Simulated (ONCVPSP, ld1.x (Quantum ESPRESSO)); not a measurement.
**Pseudopotentials across the periodic table**

Generated with ld1.x 7.5 (TM, RRKJ, ultrasoft, PAW), atompaw 4.2 or ONCVPSP 4.0.1. The cutoff is in Ry: for ld1.x and atompaw files where the sum of valence levels is converged to 10 mRy in a Bessel basis, for ONCV files where the hardest occupied wave has 1 mHa per electron of residual kinetic energy. The error is the largest all-electron minus pseudo excitation energy over each file’s own test configurations (ionisations up to +4, promotions, holes and added fractions of an electron), all of which were solved. The labels leave out finer settings (local radius, basis sizes, second energies), which also bear on the numbers. Spin-polarised tests are not counted. The rows are a selection from randomly drawn settings: files with unsolved tests, undetermined cutoffs or missed reference levels are left out.

A true bound ghost makes a file unfit for plane-wave use even where its test errors are small: the radial tests pick states by their node count and pass the ghost by.

```tsv
element	potential	cutoff (Ry)	largest error (meV)	bound ghosts
He	ONCV, PBE, scalar-relativistic, rc 0.46/0.46 (sp), local smoothed, core correction no, reference 1s1, qcut 17.1/15.1, projectors 2/1	203	+5.2	none
C	ONCV, PBE, fully relativistic, rc 0.95/1.95 (sp), local smoothed, core correction yes, reference 2s2 2p2, qcut 11.8/7.9, projectors 2/1	41	+408	s
Rh	ONCV, PBE, scalar-relativistic, rc 2.30/1.30/1.50 (spd), local smoothed, core correction yes, reference 4p6 4d7 5s2, qcut 2.3/12.3/6.7, projectors 2/2/1	89	-72	s
Ir	RRKJ, LDA (PZ), scalar-relativistic, rc 1.10/2.00/2.30/2.45 (spdf), local s, core correction yes, reference 5s2 5p6 5d6 6s0 6p0	120	+368	none
Hg	ONCV, LDA (Perdew-Wang 92), scalar-relativistic, rc 1.30/1.65/2.25 (spd), local smoothed, core correction no, reference 5s2 5p6 5d10 6s1.5, qcut 8.1/7.2/5.8, projectors 2/1/2	56	-283	none
Po	ONCV, PW91, scalar-relativistic, rc 1.90/1.95/1.75 (spd), local smoothed, core correction yes, reference 5d10 6s2 6p4, qcut 3.5/4.6/8.3, projectors 1/2/3	82	-200	s, p
```

(1) Fill in the row for Ce: ONCV, LDA (Perdew-Zunger), scalar-relativistic, rc 2.00/2.15/2.30/1.35 (spdf), local smoothed, core correction yes, reference 4f1 5s2 5p6, qcut 5.4/7.5/4.2/13.5, projectors 3/2/2/2.

(2) Fill in the row for Po: ONCV, LDA (Perdew-Wang 92), scalar-relativistic, rc 1.40/1.50/1.10 (spd), local d, core correction yes, reference 5s2 5p6 5d10 6s2 6p4, qcut 9.1/8.4/10.2, projectors 2/2/0.

(3) Fill in the row for Zn: ONCV, PBE, scalar-relativistic, rc 1.35/0.85/1.25 (spd), local smoothed, core correction no, reference 3s2 3p6 3d10 4s2, qcut 11.7/14.7/10.4, projectors 2/1/3.

Results:

(1) cutoff 144 Ry, largest error +120 meV, bound ghosts: s, p.

(2) cutoff 64 Ry, largest error -531 meV, bound ghosts: none.

(3) cutoff 107 Ry, largest error +43 meV, bound ghosts: none.

Run times: 9 timed runs behind this took 1.9 to 8.7 s of wall time each (median 2.8 s), on one thread (processor not recorded).
